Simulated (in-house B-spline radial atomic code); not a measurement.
Ionisation energies along the 27-electron series, configuration [Ar] 3d9, as differences of self-consistent energies. NIST's values go from ground level to ground level; the uncertainty of those that are theory runs from under 0.1 % in few-electron ions to several per cent in heavy many-electron ones. Computed with a B-spline radial code for spherical atoms: non-relativistic Hartree-Fock, average of the configuration, point nuclei.

This level leaves out relativity, spin-orbit splitting included, which matters for heavy ions.

| ion | configuration after | ionisation energy (eV) | IE/(q+1)² (eV) | -ε less Coulomb ΔSCF (eV) | tabulated value (eV) | tabulated kind | computed minus tabulated (eV) |
| --- | --- | --- | --- | --- | --- | --- | --- |
| Rn59+ | [Ar] 3d8 | 6354.0 | 1.765 | 3.6624 | 6318 | tabulated theory | 36 |
| Fr60+ | [Ar] 3d8 | 6553.1 | 1.7611 | 3.6632 | 6516 | tabulated theory | 37 |
| Ra61+ | [Ar] 3d8 | 6755.2 | 1.7573 | 3.664 | 6718 | tabulated theory | 37 |
| Ac62+ | [Ar] 3d8 | 6960.2 | 1.7537 | 3.6648 | 6923 | tabulated theory | 37 |
| Th63+ | [Ar] 3d8 | 7168.4 | 1.7501 | 3.6656 | 7130 | tabulated theory | 38 |
| Pa64+ | [Ar] 3d8 | 7379.5 | 1.7466 | 3.6664 | 7341 | tabulated theory | 39 |
| U65+ | [Ar] 3d8 | 7593.7 | 1.7433 | 3.6671 | 7550 | tabulated theory | 44 |
| Np66+ | [Ar] 3d8 | ? | ? | ? | ? | tabulated theory | ? |
| Pu67+ | [Ar] 3d8 | 8031.1 | 1.7368 | 3.6686 | 7990 | tabulated theory | 41 |
| Am68+ | [Ar] 3d8 | ? | ? | ? | ? | tabulated theory | ? |
| Cm69+ | [Ar] 3d8 | 8480.7 | 1.7307 | 3.67 | 8440 | tabulated theory | 41 |
| Bk70+ | [Ar] 3d8 | ? | ? | ? | ? | tabulated theory | ? |
| Cf71+ | [Ar] 3d8 | 8942.3 | 1.725 | 3.6713 | 8900 | tabulated theory | 42 |

Task: Fill in the row of Np66+.

Result: ionisation energy (eV): 7810.9; IE/(q+1)² (eV): 1.74; -ε less Coulomb ΔSCF (eV): 3.6679; tabulated value (eV): 7770; computed minus tabulated (eV): 41.

Task: Fill in the row of Am68+.

Result: ionisation energy (eV): 8254.4; IE/(q+1)² (eV): 1.7337; -ε less Coulomb ΔSCF (eV): 3.6693; tabulated value (eV): 8210; computed minus tabulated (eV): 44.

Task: Fill in the row of Bk70+.

Result: ionisation energy (eV): 8710.0; IE/(q+1)² (eV): 1.7278; -ε less Coulomb ΔSCF (eV): 3.6707; tabulated value (eV): 8670; computed minus tabulated (eV): 40.

Run times: 26 timed runs behind this needed 0.03 to 0.1 s of wall time each (median 0.05 s), on one thread (processor not recorded).
